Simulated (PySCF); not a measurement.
PySCF was given this input:
```python
from pyscf import gto, scf, dft

mol = gto.Mole()
mol.atom = '''
    Se    0.00000000    0.00000000    0.00000000
'''
mol.basis = 'pcseg-1'
mol.spin = 2
mol.verbose = 5
mol.build()

mf = dft.UKS(mol)
mf.xc = 'm062x'
mf.kernel()
```

Task: Give the HOMO energy at the level M062X/pcseg-1 (PySCF).

Result: -7.92 eV

This value belongs to the state on which the SCF converged, which isn't shown to be the lowest.
